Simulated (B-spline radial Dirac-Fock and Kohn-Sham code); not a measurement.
Auger decay of the 4d3/2 hole in Pu

System: atomic plutonium, 1s2 2s2 2p6 3s2 3p6 3d10 4s2 4p6 4d10 4f14 5s2 5p6 5d10 5f5 6s2 6p6 7s2 7p1 (not the ground configuration).

These are calculated numbers from a B-spline atomic structure program; the model is independent-particle rates on relativistic LDA orbitals of the hole state (multipoles up to L = 3, Coulomb Auger matrix elements, transition energies from Dirac-Fock). Kinetic energies are configuration averages from the vacuum level; the two-hole energies are estimated from single-hole states.

| transition | kinetic energy (eV) | width (meV) | share (%) |
| --- | --- | --- | --- |
| N4-N5O7 | 23.31 | 22.5 | 0.3 |
| N4-N6O1 | 23.54 | 802 | 12.4 |
| N4-N7O1 | 35.81 | 58.4 | 0.9 |
| N4-N6O2 | 95.28 | 712 | 11.0 |
| N4-N7O2 | 107.3 | 111 | 1.7 |
| N4-N6O3 | 159.6 | 844 | 13.0 |
| N4-N7O3 | 172.0 | 54.5 | 0.8 |
| N4-N6O4 | 268.2 | 832 | 12.8 |
| N4-N6O5 | 277.9 | 869 | 13.4 |
| N4-N7O4 | 280.2 | 891 | 13.7 |
| N4-N7O5 | 290.3 | 37.5 | 0.6 |
| N4-N6P1 | 339.6 | 157 | 2.4 |
| N4-O1O4 | 351.0 | 78.6 | 1.2 |
| N4-N6P2 | 363.7 | 118 | 1.8 |
| N4-N6P3 | 375.6 | 125 | 1.9 |
| N4-N6O6 | 389.3 | 25.6 | 0.4 |
| N4-N6O7 | 390.3 | 22.3 | 0.3 |
| N4-N6Q1 | 401.3 | 22.7 | 0.4 |
| N4-O2O4 | 424.0 | 55.3 | 0.9 |
| N4-O3O4 | 484.9 | 115 | 1.8 |
| N4-O4O4 | 592.3 | 74.1 | 1.1 |
| N4-O4O5 | 601.5 | 145 | 2.2 |
| N4-O4O6 | 711.9 | 25.9 | 0.4 |
| N4-O4O7 | 712.4 | 35.9 | 0.6 |

Coster-Kronig rates are the weakest part of this model and often come out 1.5 to 2.5 times too large. The listed channels hold 96 % of the non-radiative rate. Summed by principal shells, of 6.48 eV in all: NNO 81.9 %, NOO 9.8 %, NNP 6.9 %, NOP 0.8 %, NNQ 0.5 %.
